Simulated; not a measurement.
The gradient vanishes at this geometry of MoH6.

```xyz
7

Mo     0.0000     0.0000     0.0000
H      1.3460     0.0000     1.0389
H     -0.6731     1.1657     1.0388
H     -0.6731    -1.1657     1.0388
H      1.3460     0.0000    -1.0389
H     -0.6731     1.1657    -1.0388
H     -0.6731    -1.1657    -1.0388
```
Charge 0, spin multiplicity 1.

Q: A frequency calculation with Hartree-Fock/def2-TZVP with def2 ECPs, restricted follows. What does it show?

A: Saddle of order 3, 1075i, 462i, 462i cm⁻¹. Modes (cm⁻¹): 1075i, 462i, 462i, 414, 414, 791, 791, 854, 1080, 1949, 1949, 1990, 1990, 2035, 2101. The lowest imaginary mode moves all six H atoms equally. Stepping along it and relaxing lowers the energy by 138.7 kJ/mol: the bonds are kept, in a shape that is six-coordinate with largest angles of 117° and 117° (that point against this one: H–Mo 1.62/1.69 against 1.70 Å; sorted bond angles differing by up to 29°), and the point group is then C3v (minimum). Another start of this set ends 12.49 kJ/mol lower than the final point (six-coordinate with largest angles of 166° and 163°, with four of the H atoms paired into two H₂ ligands, shortest H···H contact 0.78 Å; C1).
